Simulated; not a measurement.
An input meant for the cluster Cu2Br⁺ (charge 1, singlet; with a point charge).

```yaml
crystal:
  periodic: [false, false, false]
  atoms:
    - {symbol: Cu, position_ang: [1.096045, -1.052499, -1.108118]}
    - {symbol: Cu, position_ang: [-0.776812, 1.643531, 0.482041]}
    - {symbol: Br, position_ang: [-0.319233, -0.591032, 0.626077]}
basis:
  gaussian: {orbitals: def2-SVPD, point_charges: [{charge: 2.00, position_ang: [5.853, -0.595, -0.986]}]}
total_charge: 1
hamiltonian: {xc: {name: HF}}
correlation: {method: mp2, frozen_orbitals: {Cu: 0}}
scf: {omitted_lower_state_checks: [starts]}
output: {forces: true}
```

```sh
$ dft run in.yaml --threads 4 --pin off --events-out ev --progress --plain --max-ram 3916MiB
```

Shortened log:

```
Functional definition: HF
Error: "frozen_orbitals" has no count for Br
```

In this input frozen orbitals are typed for one element alone, and the program wants a count for each (the count typed has to fit that element's core, too). The input was rejected before any iteration.

Time and hardware: the calculation behind this (3 atoms in its input) lasted 0.05 s of wall time on 4 threads of Arm Neoverse V2. The host was shared, so the time is rough. The program was a development build.
